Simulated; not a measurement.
Input (r2SCAN/def2-TZVPD):

Input:
```yaml
crystal:
  periodic: [false, false, false]
  atoms:
    - {symbol: W, position_ang: [0.00000000, 0.00000000, 0.00000000]}
basis:
  gaussian:
    orbitals: def2-TZVPD
hamiltonian:
  xc: {name: r2SCAN}
total_charge: 1
magnetization: {spin_polarized: true, initial_magnetization: 5}
scf: {lower_state_search: full}
```

End of the output:

```
integrals: 0.01 GiB planned
359 factors; their error is unknown
mean field: 0.15 GiB planned
mean field evaluation 1: about -1811.1716 eV, gradient 2.5e1 eV
mean field evaluation 2: about -1811.5167 eV, gradient 2.6e1 eV
mean field evaluation 4: about -1814.5881 eV, gradient 4.3e-1 eV
mean field evaluation 8: about -1814.5851 eV, gradient 2.0e-2 eV
mean field evaluation 16: about -1814.6137 eV, gradient 2.0e-2 eV
mean field evaluation 32: about -1813.9634 eV, gradient 7.1e-1 eV
mean field evaluation 64: about -1814.6136 eV, gradient 3.6e-6 eV
mean field evaluation 96: about -1814.2452 eV, gradient 4.1e0 eV
mean field evaluation 128: about -1813.2015 eV, gradient 1.8e1 eV
mean field evaluation 160: about -1814.6136 eV, gradient 2.0e-5 eV
mean field evaluation 192: about -1814.5475 eV, gradient 3.2e0 eV
mean field evaluation 224: about -1814.6136 eV, gradient 1.7e-6 eV
mean field evaluation 256: about -1814.6136 eV, gradient 7.4e-5 eV
mean field evaluation 288: about -1814.6017 eV, gradient 1.3e-1 eV
mean field evaluation 320: about -1814.6135 eV, gradient 2.6e-2 eV
mean field -1814.61369608 eV, -66.6858233414 hartree, gradient 7.0e-6 eV, S^2 8.751907; 28 other end points of the search recorded, 0 dependent functions left out
reference -1814.61370975 eV, -66.6858238438 hartree; 9, 4 occupied and 34, 39 virtual orbitals, 359 factors
Total energy: -1814.61370975 eV, -66.6858238438 hartree
```
